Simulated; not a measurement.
Reaction (formal exchange of groups at a Ge–N bond): `[NH2][GeH2][NH2]` + `C=S` → `[NH2][GeH2][CH]=S` + NH₃

Calculated with an electronic-structure code (gas phase, PBE0-D4/def2-TZVP geometries, no zero-point term in ΔE). CBS: MP2 limit from def2 TZ/QZ plus the TZ coupled-cluster correction, frozen cores. This one scheme is used for every species. For Ge outer-core shells are correlated without core-valence functions, which leaves a few kJ/mol of doubt a bond. Scalar relativity is left out up to krypton. Each species was taken in one conformer, which may not be the lowest.

| level | ΔE (kJ/mol) |
| --- | --- |
| SCS-MP2/def2-TZVPP | 21.2 |
| SCS-MP2/def2-QZVPP | 20.3 |

(1) What does CCSD(T)/CBS give? (Estimate.)

Largest T1 diagnostic among the species: 0.016.

Answers

(1) The calculation gave: +17.6 kJ/mol. The listed levels differ from it by 3.6, 2.7 kJ/mol.

The D4 term adds −3.6 kJ/mol with B3LYP and −2.2 kJ/mol with PBE0; it sums over pairs of atoms, weighted by their polarisabilities, and B3LYP, whose exchange is more repulsive, gets the larger term. From PBE to PBE0 (25 % exact exchange), in def2-TZVPP and without D4, ΔE moves by +4.2 kJ/mol.

B3LYP here is the variant with VWN-RPA as its local correlation; programs differ in this.

CCSD(T)/CBS has its own doubt, a few kJ/mol and more with outer-core shells, so smaller differences from it don't rank the levels.

Wall-clock times of runs on species here (4 to 9 atoms): PBE0-D4/def2-TZVPP single point (4 runs), 0.46 to 2.3 s each on 2 to 4 threads; CCSD(T)/def2-QZVPP single point (2 runs), 10 to 19 s each on 2 threads. They ran on various AMD EPYC and Arm Neoverse processors (where recorded). Some hosts were shared with other jobs. The program was a development build.
